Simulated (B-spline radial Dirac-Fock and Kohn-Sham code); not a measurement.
**Elastic scattering of 14.6 keV positrons by the Mt atom**

Model: relativistic (Dirac) partial waves in the static field of the Dirac-Fock atom, without polarisation or absorption potentials. Program: a radial B-spline solver.

| θ (°) | dσ/dΩ (Å²/sr) |
| --- | --- |
| 0 | 115 |
| 10 | 0.798 |
| 20 | 0.103 |
| 30 | 0.0287 |
| 40 | 0.0115 |
| 50 | 0.00577 |
| 60 | 0.00330 |
| 70 | 0.00208 |
| 80 | 0.00140 |
| 90 | 0.00101 |
| 100 | 0.000757 |
| 110 | 0.000596 |
| 120 | 0.000487 |
| 130 | 0.000413 |
| 140 | 0.000362 |
| 150 | 0.000328 |
| 160 | 0.000305 |
| 170 | 0.000293 |
| 180 | 0.000289 |

The total elastic cross section is 0.883 Å², the first transport cross section 0.0205 Å² and the second, weighted with (3/2) sin²θ, 0.0440 Å². The mean deflection is ⟨1 − cos θ⟩ = 0.0232, and 0.38 % of the collisions scatter beyond 90°.

Phase shifts modulo π (rad) for κ = −1 to −5: 0.924, -1.088, -0.289, 0.293, 0.733.

Values without a named source are computed, but for edge energies of neutral atoms, which are taken from tables.
